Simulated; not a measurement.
I+, 52 electrons, occupied as [Kr] 4d10 5s2 5p3.5 6s0.5 (fractional occupations, a model configuration).

Method: scalar-relativistic Kohn-Sham, XLYP, spin-polarised, spherical densities, finite nucleus; open shells are filled with parallel spins first (spin-orbit coupling, left out, can overturn this in heavy ions); Fermi nuclear charge, rms radius 4.75 fm; computed with a radial shooting solver on a logarithmic mesh with Libxc functionals.

Energy parts (hartree):
part                        energy
total                  -7116.87181
kinetic                 7470.18042
electron-nucleus      -17196.69794
Hartree                 2791.56912
exchange-correlation    -181.92340

Orbitals (lengths in bohr, moments of r in powers of bohr; r(90%) holds 90 % of the orbital's charge):
orbital  occ.  eigenvalue (hartree)      <r>  r(90%)   <1/r>     <r^2>
1s up       1             -1212.802  0.02722  0.0490   56.84  0.001005
1s down     1             -1212.798  0.02722  0.0490   56.84  0.001005
2s up       1             -187.7486   0.1172   0.181   13.02   0.01619
2s down     1             -187.7469   0.1172   0.181   13.02   0.01619
2p up       3             -168.5731   0.1025   0.167   12.46   0.01282
2p down     3             -168.5702   0.1025   0.167   12.46   0.01282
3s up       1             -38.22806   0.3141   0.461   4.667    0.1128
3s down     1             -38.22499   0.3141   0.461   4.667    0.1128
3p up       3             -32.01425   0.3122   0.468   4.437    0.1130
3p down     3             -32.01077   0.3121   0.468   4.437    0.1130
3d up       5             -22.70278   0.2886   0.453   4.200   0.09859
3d down     5             -22.69944   0.2886   0.453   4.200   0.09857
4s up       1              -7.06176   0.7398    1.07   1.888    0.6184
4s down     1              -7.05441   0.7397    1.07   1.887    0.6181
4p up       3              -5.11365   0.7920    1.16   1.728    0.7150
4p down     3              -5.10611   0.7915    1.16   1.728    0.7138
4d up       5              -2.27522   0.9218    1.41   1.441    0.9954
4d down     5              -2.26386   0.9181    1.40   1.445    0.9857
5s up       1              -1.05402    1.902    2.75  0.6845     4.074
5s down     1              -0.99459    1.901    2.77  0.6882     4.082
5p up       3              -0.64385    2.272    3.34  0.5664     5.865
5p down   0.5              -0.58476    2.312    3.44  0.5597     6.110
6s up     0.5              -0.23034    4.934    7.11  0.2571     27.31

The highest occupied level is 6s up at -6.268 eV. Spin moment in Bohr magnetons: 3. The spin density at the nucleus is 4.131 e/bohr^3 (1s -0.371, 2s 0.117, 3s 0.088, 4s 0.297, 5s -1.651, 6s 5.650). The density falls to 0.001 e/bohr^3 at r = 4.45 bohr. The electron density at the nucleus is 2.572e+05 e/bohr^3 (large components only).

Run on one thread of a shared host, so times are rough (Arm Neoverse V2): 0.25 s of CPU time, 0.25 s wall, 17 iterations on 2360 mesh points.
